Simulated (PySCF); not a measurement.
Family: (BN)n rings. All species are isolated molecules in the gas phase. Each species was relaxed from one start; no search for lower structures was made at this level. Multiplicities of some members were assumed.

These are CAM-B3LYP-D3(BJ)/def2-SVP (PySCF) values and carry that method's errors. 

```tsv
species	LUMO (eV)	HOMO (eV)	S1 oscillator strength
cyclo-B6N6	-0.23	(withheld)	0.000
cyclo-B8N8	-0.38	-8.82	(withheld)
cyclo-B9N9	-0.06	-9.04	0.000
cyclo-B12N12	-0.45	-8.71	(withheld)
```

Problem. Some entries are withheld; supply them.

Solution. 
- cyclo-B6N6, HOMO (eV): -8.90
- cyclo-B8N8, S1 oscillator strength: 0.000
- cyclo-B12N12, S1 oscillator strength: 0.000
